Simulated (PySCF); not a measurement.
Structure elucidation problem

An unknown has the formula C8H9F3. Its calculated NMR data are:

$^{1}$H NMR (500 MHz, computed): δ 6.37 (m, 1H), 5.57 (m, 1H), 5.50 (m, 1H), 5.46 (dd, J = 18.0, 2.3 Hz, 1H), 5.39 (dd, J = 11.3, 2.3 Hz, 1H), 3.09 (m, 1H), 2.86 (m, 1H), 2.81 (m, 1H), 2.74 (m, 1H).

$^{13}$C{$^{1}$H} NMR (computed): δ 148.4 (C, q, J = 2.7 Hz), 146.5 (CH), 131.4 (C, q, J = 342.9 Hz), 125.6 (CH2), 120.1 (CH2), 53.2 (CH, q, J = 28.8 Hz), 40.6 (CH2), 39.0 (CH).

One conformer, non-relativistic Hamiltonian, in vacuum, one averaged value for each set of equivalent atoms. J couplings at B3LYP/pcJ-1 (spin–dipole term only in couplings to heteroatoms); structure optimised with PBE0-D3(BJ)/def2-SVP; shielding tensors at PBE0/pcSseg-1 (GIAO); PySCF 2.14.0 with density-fitted response routines.

δ = σ(ref) − σ, references computed at the same level: $^{1}$H (σ = 31.27 ppm), $^{13}$C (σ = 184.41 ppm) vs TMS.

Which of these isomers gave the spectra?
A. FC(F)=C(F)[C@@H]1C[C@H]2CC[C@H]21
B. C=CC(C=C)/C=C\C(F)(F)F
C. C=C[C@@H]1CC(=C)[C@@H]1C(F)(F)F

Results:

C. 

The formula gives 3 degrees of unsaturation (1 ring in the answer). 8 carbon signals for 8 carbons: no two carbons are equivalent. Carbon types of the structure: 2 × C, 3 × CH, 3 × CH2, which accounts for all hydrogens. δC 148.4: fully substituted alkene carbon; as expected for a trigonal carbon in a double bond. δC 146.5: alkene CH; the olefinic region. δC 131.4: CF3 carbon; 3 electronegative neighbours deshield it. δC 125.6, 120.1: terminal =CH2 carbon; the olefinic region. δH 3.09, 2.81: hydrogen on an allylic sp3 CH; allylic position.

The others: C=CC(C=C)/C=C\C(F)(F)F would give 6 carbon signals, not 8; FC(F)=C(F)[C@@H]1C[C@H]2CC[C@H]21 has carbons computed at 160.4, 135.4, 41.0, 38.4, 32.2, 31.7, 28.2, 28.1.

C–F couplings over four or more bonds (about 3 Hz to the para carbon of a fluoroarene) are left out. Common functionals overestimate the size of one-bond C–F couplings by tens of Hz; these are unscaled. Multiplet labels drop couplings under 1 Hz and merge nearly equal ones. Unscaled 3J(H,H) at this level run about 10 % above measured values. Shifts are as computed. Against solution values, carbons near 30 ppm lie about +2 ppm off and those near 130 ppm about +5 ppm. Of 1309 compounds with measured shifts, 239 miss one by over three times the rms of a fit or turn the order of signals round; such compounds aren't used in these exercises. Couplings across =CH–CH2 type bonds come from one rotamer and its mirror image, and can be 1–2 Hz further off. 3J across rotatable bonds or in flexible rings reflects this conformer alone.

Wall times with 20 atoms in the input: PBE0/pcSseg-1 NMR shielding (3 runs), 20 to 38 s each; B3LYP/pcJ-1 indirect spin-spin coupling, 55 s. They ran on 2 threads of various AMD EPYC and Intel Xeon processors. Each time covers all that its run computed. The hosts were shared with other jobs.
